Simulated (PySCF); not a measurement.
Isomers of C5H10OSi2, mass 142.027 u with the commonest isotopes. Level of theory: PBE0/pcSseg-1 in PySCF (dipole) on a GFN2-xTB geometry, gas phase. One conformer each, none proved a minimum here; rigid rotors.

Question: Order these by rotational constant B, smallest first.
A. `[CH2:1]=[C:2]([CH3:3])[Si@@H:4]1[CH2:5][SiH2:6][C:7]1=[O:8]` with C1–C2–Si4–C5 -14°, C2–Si4–C5–Si6 -101°, Si4–C5–Si6–C7 -8°, C5–Si6–C7–O8 -171°, C2–Si4–C7–Si6 108°
B. `[CH3:1][C:2]#[C:3][Si@@H:4]1[CH2:5][CH2:6][SiH2:7][O:8]1` with C3–Si4–C5–C6 -92°, Si4–C5–C6–Si7 -28°, C5–C6–Si7–O8 23°, C6–Si7–O8–Si4 -6°
C. `[CH:1]#[C:2][SiH2:3][Si@H:4]1[CH2:5][C@H:6]([OH:7])[CH2:8]1` with C2–Si3–Si4–C5 -40°, C5–C6–O7–H 62°, Si3–Si4–C5–C6 98°, Si4–C5–C6–O7 135°, C5–C6–C8–Si4 -16°, Si3–Si4–C8–C6 -98°
D. `[O:1]=[C:2]1[CH2:3][CH:4]=[C:5]([SiH2:6][SiH3:7])[CH2:8]1` with C4–C5–Si6–Si7 -119°

Answer: D (692.0 MHz), B (730.2 MHz), C (915.6 MHz), A (1042 MHz).

Question: Order these by radius of gyration √(Σ m r²/M), largest first.
A. `[CH:1]#[C:2][SiH2:3][Si@H:4]1[CH2:5][C@H:6]([OH:7])[CH2:8]1` with C2–Si3–Si4–C5 -40°, C5–C6–O7–H 62°, Si3–Si4–C5–C6 98°, Si4–C5–C6–O7 135°, C5–C6–C8–Si4 -16°, Si3–Si4–C8–C6 -98°
B. `[O:1]=[C:2]1[CH2:3][CH:4]=[C:5]([SiH2:6][SiH3:7])[CH2:8]1` with C4–C5–Si6–Si7 -119°
C. `[CH3:1][C:2]#[C:3][Si@@H:4]1[CH2:5][CH2:6][SiH2:7][O:8]1` with C3–Si4–C5–C6 -92°, Si4–C5–C6–Si7 -28°, C5–C6–Si7–O8 23°, C6–Si7–O8–Si4 -6°
D. `[CH2:1]=[C:2]([CH3:3])[Si@@H:4]1[CH2:5][SiH2:6][C:7]1=[O:8]` with C1–C2–Si4–C5 -14°, C2–Si4–C5–Si6 -101°, Si4–C5–Si6–C7 -8°, C5–Si6–C7–O8 -171°, C2–Si4–C7–Si6 108°

Answer: B (2.466 Å), C (2.366 Å), A (2.286 Å), D (2.166 Å).

Question: Order these by dipole moment, smallest first.
A. `[CH:1]#[C:2][SiH2:3][Si@H:4]1[CH2:5][C@H:6]([OH:7])[CH2:8]1` with C2–Si3–Si4–C5 -40°, C5–C6–O7–H 62°, Si3–Si4–C5–C6 98°, Si4–C5–C6–O7 135°, C5–C6–C8–Si4 -16°, Si3–Si4–C8–C6 -98°
B. `[CH2:1]=[C:2]([CH3:3])[Si@@H:4]1[CH2:5][SiH2:6][C:7]1=[O:8]` with C1–C2–Si4–C5 -14°, C2–Si4–C5–Si6 -101°, Si4–C5–Si6–C7 -8°, C5–Si6–C7–O8 -171°, C2–Si4–C7–Si6 108°
C. `[CH3:1][C:2]#[C:3][Si@@H:4]1[CH2:5][CH2:6][SiH2:7][O:8]1` with C3–Si4–C5–C6 -92°, Si4–C5–C6–Si7 -28°, C5–C6–Si7–O8 23°, C6–Si7–O8–Si4 -6°

Answer: A (1.34 D), C (2.24 D), B (2.52 D).

| SMILES | point group | Ia (u·Å²) | Ib (u·Å²) | Ic (u·Å²) | κ | μa (D) | μb (D) | μc (D) |
| --- | --- | --- | --- | --- | --- | --- | --- | --- |
| C#C[SiH2][Si@H]1C[C@H](O)C1 | – | 239.87 | 551.97 | 692.28 | -0.73 | 0.41 | 0.60 | 1.13 |
| CC#C[Si@@H]1CC[SiH2]O1 | C1 | 180.94 | 692.16 | 716.44 | -0.98 | 1.19 | 1.16 | 1.51 |
| C=C(C)[Si@@H]1C[SiH2]C1=O | C1 | 239.97 | 485.14 | 607.25 | -0.67 | 0.77 | 2.38 | 0.29 |
| O=C1CC=C([SiH2][SiH3])C1 | C1 | 173.60 | 730.34 | 823.04 | -0.93 | 1.55 | 1.84 | 0.40 |

Timing: 4 timed runs behind this (PBE0/pcSseg-1 NMR shielding; inputs of 18 atoms) needed 34 s to 2.2 min of wall time each, on one thread of various Arm Neoverse and Intel Xeon processors. The hosts were shared, so the times are rough.
